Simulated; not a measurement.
Question: Coulomb parameter of the 3d shell of the iron ion Fe2+ in the model configuration [Ar] 3d4.5 4s1.5, as a second difference U = [E(n + 0.5) + E(n - 0.5) - 2 E(n)] / (0.5)^2 with all orbitals relaxed. "Bare": the charge of the atom changes with n. "Screened": the 4s shell takes up the change at fixed total charge, which measures U(3d,3d) + U(4s,4s) - 2 U(3d,4s). Calculated with a radial shooting solver on a logarithmic mesh with Libxc functionals: scalar-relativistic Kohn-Sham, BLYP, spin-unpolarised, spherical densities, point nucleus. Estimate both.

Answer: U(bare) = 18.075 eV, U(screened by 4s) = 4.851 eV, against the Slater integral F0(3d,3d) = 25.622 eV with frozen orbitals.

Timing: 5 timed runs behind this took 0.06 to 0.07 s of wall time each (median 0.06 s), on one thread (processor not recorded).
